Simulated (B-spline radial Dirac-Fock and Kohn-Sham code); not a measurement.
These are calculated numbers from a radial B-spline solver; the model is Dirac-Fock orbitals of the configuration average with a finite nucleus.

**Question.** This computed X-ray form factor belongs to an atom or ion in its tabulated ground configuration. Which?

| sin θ/λ (Å⁻¹) | f₀ |
| --- | --- |
| 0.35 | 5.649 |
| 0.6 | 3.993 |
| 0.8 | 2.933 |
| 0.9 | 2.540 |
| 1 | 2.232 |
| 1.2 | 1.814 |
| 1.4 | 1.571 |
| 2.5 | 0.997 |
| 5 | 0.295 |

**Answer.** Al⁶⁺, with 7 electrons in [He] 2s2 2p3. f₀ tends to the number of electrons as s goes to zero, which the first rows give only roughly, and the rate of fall reflects the nuclear charge, 13.

**Question.** This computed X-ray form factor belongs to an atom or ion in its tabulated ground configuration. Which?

```tsv
sin θ/λ (Å⁻¹)	f₀
0.2	65.159
0.4	60.178
0.5	56.909
0.7	49.739
1.4	29.121
1.8	22.223
2	19.762
2.5	15.677
3	13.338
```

**Answer.** Es³²⁺, with 67 electrons in [Kr] 4d10 4f14 5s2 5p5. f₀ tends to the number of electrons as s goes to zero, which the first rows give only roughly, and the rate of fall reflects the nuclear charge, 99.
